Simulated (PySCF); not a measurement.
Run record for `O=S1(=O)CC[C@@H]1S[SiH3]`: PBE0/def2-SVPD, full TDDFT, 12 singlets.

Method: TDDFT PBE0/def2-SVPD, vertical, gas phase, core orbitals frozen in the response (PySCF 2.14.0, density-fitted response routines). Geometry: GFN2-xTB. The input is one job of a driver script: a line of settings, then coordinates in Å.

Command:
```bash
OMP_NUM_THREADS=1 python probes_run.py task.json out
```

Input:
```
{"job": {"kind": "uv", "xc": "PBE0", "basis": "def2-SVPD", "nstates": 12, "ntriplets": 2, "tda": false}, "charge": 0, "multiplicity": 1}
O      0.412047     0.304065    -1.431683
S     -0.489960    -0.676195    -0.874828
O     -0.893301    -1.751217    -1.730044
C     -1.858362     0.111783     0.063277
C     -1.063077    -0.110891     1.349115
C      0.009593    -1.091605     0.845566
S      1.708366    -0.766434     1.268046
Si     2.215373     1.030168     0.140719
H     -2.752237    -0.496645    -0.018364
H     -2.064371     1.144035    -0.195614
H     -1.654384    -0.524475     2.165236
H     -0.595741     0.810825     1.696098
H     -0.207751    -2.134384     1.061790
H      3.293289     1.465993     1.034162
H      1.143175     2.002144     0.292932
H      2.789743     0.691777    -1.142850
```

Output:
```
coarse grid: 15264 points
cycle   1  E = -1353.8110702672  dE =  1.728e+00  |g| = 1.038e+00  |ddm| = 5.900e+00
cycle   2  E = -1353.1369244765  dE =  6.741e-01  |g| = 2.136e+00  |ddm| = 3.938e+00
cycle   3  E = -1354.0153170424  dE = -8.784e-01  |g| = 1.802e-01  |ddm| = 2.899e+00
cycle   4  E = -1354.0220320012  dE = -6.715e-03  |g| = 9.051e-02  |ddm| = 4.635e-01
cycle   5  E = -1354.0239815793  dE = -1.950e-03  |g| = 2.524e-02  |ddm| = 1.721e-01
cycle   6  E = -1354.0241100114  dE = -1.284e-04  |g| = 8.070e-03  |ddm| = 4.157e-02
cycle   7  E = -1354.0241222310  dE = -1.222e-05  |g| = 2.281e-03  |ddm| = 1.227e-02
cycle   8  E = -1354.0241234773  dE = -1.246e-06  |g| = 5.655e-04  |ddm| = 4.266e-03
final grid: 134440 points
cycle   9  E = -1354.1807052881  dE = -3.745e-05  |g| = 1.176e-02  |ddm| = 1.967e-01
cycle  10  E = -1354.1806497654  dE =  5.552e-05  |g| = 1.963e-02  |ddm| = 4.342e-02
cycle  11  E = -1354.1807359363  dE = -8.617e-05  |g| = 2.635e-03  |ddm| = 2.829e-02
cycle  12  E = -1354.1807374065  dE = -1.470e-06  |g| = 3.413e-04  |ddm| = 4.484e-03
cycle  13  E = -1354.1807374339  dE = -2.748e-08  |g| = 1.325e-04  |ddm| = 1.022e-03
cycle  14  E = -1354.1807374371  dE = -3.179e-09  |g| = 7.274e-05  |ddm| = 2.888e-04
cycle  15  E = -1354.1807374381  dE = -9.809e-10  |g| = 1.946e-05  |ddm| = 1.057e-04
converged SCF energy = -1354.1807374381

Static polarisability (au): isotropic 105.175, principal 93.887 100.171 121.468

Singlet excitations
state   eV       nm        f      main configurations
  1   5.8598    211.6   0.00827   H->L+1 0.67, H->L+2 0.16
  2   5.9289    209.1   0.01098   H->L 0.85, H->L+1 0.11
  3   6.3266    196.0   0.01163   H->L+2 0.70, H->L+3 0.12
  4   6.5119    190.4   0.00301   H->L+3 0.66, H->L+4 0.15, H->L+1 0.10
  5   6.6445    186.6   0.03893   H->L+4 0.74
  6   6.8088    182.1   0.00260   H->L+6 0.84
  7   7.0394    176.1   0.01046   H->L+5 0.91
  8   7.1836    172.6   0.02460   H-1->L 0.65, H-1->L+1 0.29
  9   7.3114    169.6   0.01430   H->L+7 0.84
 10   7.3989    167.6   0.09115   H-1->L+1 0.45, H-1->L 0.24, H-1->L+2 0.11
 11   7.5358    164.5   0.02041   H-1->L+2 0.60, H-1->L+3 0.14
 12   7.6120    162.9   0.01157   H-2->L 0.63, H->L+8 0.08

Triplet excitations (Tamm-Dancoff, eV): 5.2909 5.5749
```

The SCF starts on a coarse grid where the log names one; the energy can jump when the final grid takes over, and dE then counts from the start density on the new grid. H and L stand for HOMO and LUMO; the number after each pair is its weight.

Give the mean polarisability as a volume in Å³, and the ratio of the largest to the smallest principal value.

105.175 au × 0.148185 = 15.59 Å³; 121.468/93.887 = 1.29.

Give S1 in cm⁻¹ and kJ/mol.

5.8598 eV × 8065.54 = 47262 cm⁻¹; × 96.485 = 565.4 kJ/mol.

In short: SCF converged in 15 cycles with 248 basis and 969 fitting functions; HOMO -7.23 eV, LUMO -0.08 eV; lowest singlet 5.86 eV; lowest triplet 5.29 eV (Tamm–Dancoff); mean polarisability 105.2 au.

Rough CPU time on one thread of a shared machine: about 2.5 min.

The values belong to the conformer `[O:1]=[S:2]1(=[O:3])[CH2:4][CH2:5][C@@H:6]1[S:7][SiH3:8]`: C5–C6–S7–Si8 -69°.

The TDDFT PBE0/def2-SVPD run behind this (16 atoms in its input) took 2.5 min of wall time on one thread (processor not recorded).
